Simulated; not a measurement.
Valence configurations of neutral flerovium (all share [Rn]). All-electron calculation, scalar-relativistic Kohn-Sham, BLYP, spin-polarised, spherical densities, point nucleus; open shells are filled with parallel spins first (spin-orbit coupling, left out, can overturn this in heavy ions). Program: a radial shooting solver on a logarithmic mesh with Libxc functionals. Order these by energy: 5f14 6d9 7s1 7p4; 5f14 6d8 7s2 7p4; 5f14 6d10 7s2 7p2; 5f12 6d10 7s2 7p4; 5f14 6d10 7s1.5 7p2.5; 5f14 6d7 7s2 7p5; 5f14 6d9 7s2 7p3; 5f13.5 6d10 7s1 7p3.5; 5f13 6d10 7s1 7p4; 5f14 6d10 7s1 7p3.

Answer. From the lowest, in eV above it: 5f14 6d10 7s2 7p2 0.000; 5f14 6d10 7s1.5 7p2.5 5.925; 5f14 6d10 7s1 7p3 11.849; 5f14 6d9 7s2 7p3 14.132; 5f14 6d9 7s1 7p4 28.143; 5f14 6d8 7s2 7p4 31.385; 5f14 6d7 7s2 7p5 50.564; 5f13.5 6d10 7s1 7p3.5 61.596; 5f13 6d10 7s1 7p4 113.85; 5f12 6d10 7s2 7p4 210.05. A standard periodic table (an extrapolation for this element) lists [Rn] 5f14 6d10 7s2 7p2 as the ground configuration; this level of theory agrees among the configurations tried. The energies are those of spherical high-spin densities, not of single terms.

Time and hardware: 10 timed runs behind this took 0.4 to 0.44 s of wall time each (median 0.41 s), on one thread (processor not recorded).
